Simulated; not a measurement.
Reactions of `[CH3][GeH2][B](O)O`.

Gas-phase electronic energies from the program, PBE0-D4/def2-TZVP geometries. CCSD(T)/CBS is the MP2 limit (def2-TZVPP, def2-QZVPP) plus CCSD(T) − MP2 in def2-TZVPP, frozen cores. This one scheme is used for every species. Functionals use def2-TZVPP. Elements past krypton have def2 core potentials. For Ge, I, Se outer-core shells are correlated without core-valence functions, which leaves a few kJ/mol of doubt a bond. Scalar relativity is left out up to krypton. One conformer a species, not always the lowest.

| reaction | PBE0-D4 (eV) |
| --- | --- |
| `[CH3][GeH2][B](O)O` + H₂Se → `[CH3][GeH2][SeH]` + `OBO` | -0.86 |
| `[CH3][GeH2][B](O)O` + `[SiH3]S` → `OB(O)[SiH3]` + `[CH3][GeH2][SH]` | 0.18 |
| `[CH3][GeH2][B](O)O` + `CBOCC` → `CCOB(O)O` + `C[BH][GeH2][CH3]` | 0.23 |
| `[CH3][GeH2][B](O)O` + `Clc1ccsc1` → `[CH3][GeH2][Cl]` + `OB(O)c1ccsc1` | -1.88 |
| `[CH3][GeH2][B](O)O` + `CCN` → `NCB(O)O` + `[CH3][GeH2][CH3]` | -0.56 |
| `[CH3][GeH2][B](O)O` + `NCB(O)O` → `[NH2][GeH2][B](O)O` + `CCB(O)O` | -0.36 |
| `[CH3][GeH2][B](O)O` + `OB(O)O` → `OB(O)OB(O)O` + `[CH3][GeH3]` | -1.33 |
| `[CH3][GeH2][B](O)O` + `O=CO` → `[CH3][GeH2][O]C=O` + `OBO` | -0.58 |
| `[CH3][GeH2][B](O)O` + H–F → `[CH3][GeH2][F]` + `OBO` | -0.81 |
| `[CH3][GeH2][B](O)O` + HI → `[CH3][GeH2][I]` + `OBO` | -1.16 |

Task: Give the CCSD(T)/CBS values in the same order. (Estimate.)

Result: Computed: -0.87, 0.22, 0.21, -1.92, -0.58, -0.41, -1.36, -0.68, -0.84, -1.18 eV.

Largest T1 diagnostic: 0.016, for `O=CO`.

Wall-clock times of runs on species here (2 to 14 atoms): PBE0-D4/def2-TZVPP single point (27 runs), 0.15 to 5.5 s each on 2 to 4 threads, plus one NVIDIA H100 GPU for 2 of the runs; PBE0-D4/def2-TZVP vibrational analysis (21 runs), 1.2 s to 5 min each on 2 to 4 threads. They ran on various AMD EPYC, Arm Neoverse and Intel Xeon processors (where recorded). Some hosts and some GPUs were shared, so the times are rough. The program was a development build.
